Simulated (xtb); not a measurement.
xtb input (GFN2-xTB):

```bash
xtb mol.xyz --gfn 2 --sp --chrg 0 --uhf 1
```
mol.xyz:
```
7

C     -1.14292731    -0.43366116    -0.38399818
C      0.31687295    -0.38413993    -0.43013669
Cl     1.22707064    -1.23002187     0.74279937
Cl     1.09180191     0.89580546    -1.25535183
Cl    -1.84664495     0.71338407     0.88397948
H     -1.57723349    -0.11792118    -1.32719082
H     -1.49430937    -1.42112242    -0.10225919
```

End of the output:

```
         :::::::::::::::::::::::::::::::::::::::::::::::::::::
         ::                     SUMMARY                     ::
         :::::::::::::::::::::::::::::::::::::::::::::::::::::
         :: total energy             -18.888338975194 Eh    ::
         :: gradient norm              0.010699796575 Eh/a0 ::
         :: HOMO-LUMO gap              4.279857295412 eV    ::
         ::.................................................::
         :: SCC energy               -18.959762994602 Eh    ::
         :: -> isotropic ES            0.008804482338 Eh    ::
         :: -> anisotropic ES          0.000078451732 Eh    ::
         :: -> anisotropic XC          0.003473932650 Eh    ::
         :: -> dispersion             -0.005944928645 Eh    ::
         :: repulsion energy           0.071424019409 Eh    ::
         :: add. restraining           0.000000000000 Eh    ::
         :: total charge              -0.000000000000 e     ::
         :::::::::::::::::::::::::::::::::::::::::::::::::::::

           -------------------------------------------------
          |                Property Printout                |
           -------------------------------------------------

    * Orbital Energies and Occupations

         #    Occupation            Energy/Eh            Energy/eV
      -------------------------------------------------------------
         1        2.0000           -1.0867625             -29.5723
       ...           ...                  ...                  ...
         4        2.0000           -0.6721757             -18.2908
         5        2.0000           -0.6101576             -16.6032
         6        2.0000           -0.5669360             -15.4271
         7        2.0000           -0.5502093             -14.9720
         8        2.0000           -0.5381445             -14.6437
         9        2.0000           -0.5148597             -14.0100
        10        2.0000           -0.4907812             -13.3548
        11        2.0000           -0.4606303             -12.5344
        12        2.0000           -0.4592803             -12.4977
        13        2.0000           -0.4520850             -12.3019
        14        2.0000           -0.4280363             -11.6475
        15        2.0000           -0.4255750             -11.5805
        16        1.0000           -0.3551096              -9.6630 (HOMO)
        17                         -0.1978278              -5.3832 (LUMO)
        18                         -0.1855724              -5.0497
        19                         -0.1331468              -3.6231
        20                         -0.0278911              -0.7590
        21                         -0.0177476              -0.4829
        22                         -0.0164880              -0.4487
        23                         -0.0161484              -0.4394
        24                         -0.0159988              -0.4353
        25                         -0.0155835              -0.4240
        26                         -0.0149757              -0.4075
        27                          0.0031126               0.0847
       ...                                ...                  ...
        37                          0.2672606               7.2725
      -------------------------------------------------------------
                  HL-Gap            0.1572819 Eh            4.2799 eV
             Fermi-level           -0.3334055 Eh           -9.0724 eV

     #   Z          covCN         q      C6AA      α(0)
     1   6 C        3.756     0.003    20.573     6.467
     2   6 C        2.782     0.101    25.746     8.311
     3  17 Cl       1.043    -0.060   101.037    15.378
     4  17 Cl       1.043    -0.060   101.037    15.378
     5  17 Cl       0.900    -0.185   104.931    15.671
     6   1 H        0.925     0.100     1.786     2.090
     7   1 H        0.925     0.100     1.786     2.090

 Mol. C6AA /au·bohr⁶  :       1815.687032
 Mol. C8AA /au·bohr⁸  :      65996.949998
 Mol. α(0) /au        :         65.385964

Wiberg/Mayer (AO) data.
largest (>0.10) Wiberg bond orders for each atom

 ---------------------------------------------------------------------------
     #   Z sym  total        # sym  WBO       # sym  WBO       # sym  WBO
 ---------------------------------------------------------------------------
     1   6 C    3.953 --     2 C    1.124     6 H    0.964     7 H    0.964
                             5 Cl   0.857
     2   6 C    3.493 --     3 Cl   1.138     4 Cl   1.138     1 C    1.124
     3  17 Cl   1.290 --     2 C    1.138
     4  17 Cl   1.290 --     2 C    1.138
     5  17 Cl   0.999 --     1 C    0.857
     6   1 H    0.990 --     1 C    0.964
     7   1 H    0.990 --     1 C    0.964
 ---------------------------------------------------------------------------

Topologies differ in total number of bonds
Writing topology from bond orders to xtbtopo.mol

molecular dipole:
                 x           y           z       tot (Debye)
 q only:       -0.144      -0.578      -0.605
   full:       -0.019      -0.415      -0.440       1.538
molecular quadrupole (traceless):
                xx          xy          yy          xz          yz          zz
 q only:       -0.930       2.651       0.630       2.897       0.283       0.300
  q+dip:       -0.492       2.979       0.487       3.260      -0.583       0.005
   full:       -1.066       2.627       0.733       2.923      -0.282       0.333

           -------------------------------------------------
          | TOTAL ENERGY              -18.888338975194 Eh   |
          | GRADIENT NORM               0.010699796575 Eh/α |
          | HOMO-LUMO GAP               4.279857295412 eV   |
           -------------------------------------------------

------------------------------------------------------------------------
------------------------------------------------------------------------
 total:
 SCF:
Note: The following floating-point exceptions are signalling: IEEE_UNDERFLOW_FLAG IEEE_DENORMAL
normal termination of xtb
```
